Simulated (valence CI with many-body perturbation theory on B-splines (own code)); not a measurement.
## Pa LIX: E2, M1 decay

Method: relativistic CI+MBPT: five valence electrons over a frozen Dirac-Fock core [Ar] 3d10, radial functions for each j: 11 s, 11 p, 10 d, 8 f, 5 g, 2 h, with the one-electron correlation potential Σ1 (screened to all orders), the two-electron term Σ2, the three-electron term Σ3, Breit, model QED; selected single and double excitations, second order for the rest, scaled by the run's own slope (own B-spline code, finite nucleus).

No measured spectrum was set against this ion. As an estimate, large intervals hold to a few tenths of a per cent, small ones and those within an open d or f shell to about a per cent. Among the levels kept, up to 2000 cm⁻¹ of a level comes from second order outside the variational space, and about a tenth of that is noise between levels of different J, which matters for small intervals.

Lines 1 to 20 of 20 in falling wavelength, among levels below 1056.9 eV, chosen from the decays that carry over 1 % of a level's rate. Wavelengths and rates use the calculated energies. Electric multipoles are in the length gauge with retardation, E1 and E2 with the static RPA response of the core. M1 uses the relativistic operator with retardation. S is in atomic units (e²a₀⁴ for E2 and M2, e²a₀⁶ for E3), for M1 in squared Bohr magnetons. Weak lines are less certain than strong ones. Lines between different terms over intervals too small for the method are left out, as are lines whose strength nearly cancels.

Levels are named by their leading jj configuration (3d3/2^4 stands for four electrons in 3d with j = 3/2), which in mixed levels can hold well under half, so a name can repeat and another be missing. Letters in brackets count levels of one name in rising energy.

| λ vac (Å) | Upper | Lower | Type | A (s⁻¹) | S (a.u.) |
| --- | --- | --- | --- | --- | --- |
| 205.2 | (4s^2 4p1/2 4p3/2 4d5/2) J=9/2 | (4s^2 4p1/2 4p3/2 4d3/2) J=7/2 | M1 | 1.29e+06 | 4.12e+00 |
| 46.29 | (4s^2 4p3/2^2 4d5/2) J=9/2 | (4s^2 4p1/2 4p3/2 4d5/2) J=7/2 [b] | M1 | 6.00e+07 | 2.20e+00 |
| 45.66 | (4s^2 4p1/2 4p3/2 4d5/2) J=7/2 [a] | (4s^2 4p1/2^2 4d5/2) J=5/2 | M1 | 1.20e+08 | 3.40e+00 |
| 44.32 | (4s^2 4p1/2 4p3/2 4d5/2) J=9/2 | (4s^2 4p1/2^2 4d5/2) J=5/2 | E2 | 9.54e+06 | 1.46e-02 |
| 43.93 | (4s^2 4p3/2^2 4d5/2) J=5/2 [a] | (4s^2 4p1/2 4p3/2 4d5/2) J=3/2 [b] | M1 | 7.71e+07 | 1.45e+00 |
| 43.82 | (4s^2 4p1/2 4p3/2^2) J=3/2 | (4s^2 4p1/2^2 4p3/2) J=3/2 | M1 | 2.09e+08 | 2.61e+00 |
| 43.82 | (4s^2 4p1/2 4p3/2^2) J=3/2 | (4s^2 4p1/2^2 4p3/2) J=3/2 | E2 | 5.45e+06 | 3.14e-03 |
| 43.62 | (4s^2 4p3/2^3) J=3/2 | (4s^2 4p1/2 4p3/2^2) J=1/2 | M1 | 5.23e+07 | 6.44e-01 |
| 43.28 | (4s^2 4p3/2^2 4d5/2) J=9/2 | (4s^2 4p1/2 4p3/2 4d5/2) J=9/2 | M1 | 8.85e+07 | 2.66e+00 |
| 43.28 | (4s^2 4p3/2^2 4d5/2) J=9/2 | (4s^2 4p1/2 4p3/2 4d5/2) J=9/2 | E2 | 1.08e+07 | 1.47e-02 |
| 42.74 | (4s^2 4p1/2 4p3/2^2) J=5/2 | (4s^2 4p1/2^2 4p3/2) J=3/2 | M1 | 3.56e+07 | 6.18e-01 |
| 42.74 | (4s^2 4p1/2 4p3/2^2) J=5/2 | (4s^2 4p1/2^2 4p3/2) J=3/2 | E2 | 2.04e+07 | 1.56e-02 |
| 42.23 | (4s^2 4p3/2^3) J=3/2 | (4s^2 4p1/2 4p3/2^2) J=5/2 | M1 | 5.71e+07 | 6.37e-01 |
| 42.23 | (4s^2 4p3/2^3) J=3/2 | (4s^2 4p1/2 4p3/2^2) J=5/2 | E2 | 3.38e+07 | 1.62e-02 |
| 42.07 | (4s^2 4p3/2^2 4d5/2) J=9/2 | (4s^2 4p1/2 4p3/2 4d5/2) J=7/2 [a] | M1 | 6.92e+07 | 1.91e+00 |
| 42.07 | (4s^2 4p3/2^2 4d5/2) J=9/2 | (4s^2 4p1/2 4p3/2 4d5/2) J=7/2 [a] | E2 | 9.48e+06 | 1.12e-02 |
| 41.41 | (4s^2 4p1/2 4p3/2^2) J=1/2 | (4s^2 4p1/2^2 4p3/2) J=3/2 | M1 | 1.16e+08 | 6.13e-01 |
| 41.41 | (4s^2 4p1/2 4p3/2^2) J=1/2 | (4s^2 4p1/2^2 4p3/2) J=3/2 | E2 | 1.68e+07 | 3.65e-03 |
| 41.23 | (4s^2 4p3/2^3) J=3/2 | (4s^2 4p1/2 4p3/2^2) J=3/2 | M1 | 2.33e+08 | 2.42e+00 |
| 39.66 | (4s^2 4p3/2^2 4d5/2) J=5/2 [a] | (4s^2 4p1/2 4p3/2 4d5/2) J=7/2 [a] | M1 | 1.26e+08 | 1.76e+00 |

The run behind this needed 9.3 min of wall time on one thread of Arm Neoverse N1. The host was shared with other jobs, which can slow a run.
